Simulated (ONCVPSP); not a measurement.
**PBE ONCV dataset for francium (Fr), scalar-relativistic all-electron reference.**

ONCVPSP 4.0.1 input, shortened (lines: element, Z, core and valence counts, functional; n l f; lmax; l rc ep ncon nbas qcut; lloc lpopt rc5 dvloc0; l nproj debl; icmod fcfact rcfact), PBE, scalar-relativistic:

```
  Fr 87.00   13    3        4      upf
    1    0    2.00
    2    0    2.00
    2    1    6.00
    3    0    2.00
    3    1    6.00
    3    2   10.00
    4    0    2.00
    4    1    6.00
    4    2   10.00
    4    3   14.00
    5    0    2.00
    5    1    6.00
    5    2   10.00
    6    0    2.00
    6    1    6.00
    7    1    1.00
    2
    0    1.75    0.00    3    7    3.60
    1    4.00    0.00    5    8    4.10
    2    3.20    0.02    5    8    3.40
    4    3    1.55   -1.00
    0    2    0.70
    1    3    2.90
    2    3    0.80
    0    0.00    0.00
```

In the s channel the program set the typed energies aside and used -1.100, 0.250 Ha. In the d channel the program set the typed energies aside and used 0.050, 0.850, 1.650 Ha.

Does the generator finish with these settings?

Yes, a potential is produced and its reference levels are reproduced.

Estimate the cutoffs (Ha) at which the residual kinetic energy of the hardest occupied pseudo-wave falls to 1 and 0.1 mHa per electron.

37 Ha and 62 Ha.

Does the potential have ghost states?

No bound ghost flagged; GHOST(+) flagged for s at 17.6 eV, d at 99.9 eV, p at 104.2 eV.

Which valence shell sets the plane-wave cutoff?

6s: 37 Ha for 1 mHa per electron, against 3 Ha for 6p.

Tests: 6s2 6p6 7s1 7p0; 6s2 6p6 7p0; 6s2 6p6 7s0.5 7p0; 6s2 6p6 6d1 7p0. Which has the largest error in its energy relative to the reference configuration, and how large is it?

6s2 6p6 6d1 7p0, with -2.1 meV (all-electron minus pseudo) on +0.32 eV.

The ONCVPSP run behind this took 5.9 s on one thread (processor not recorded).
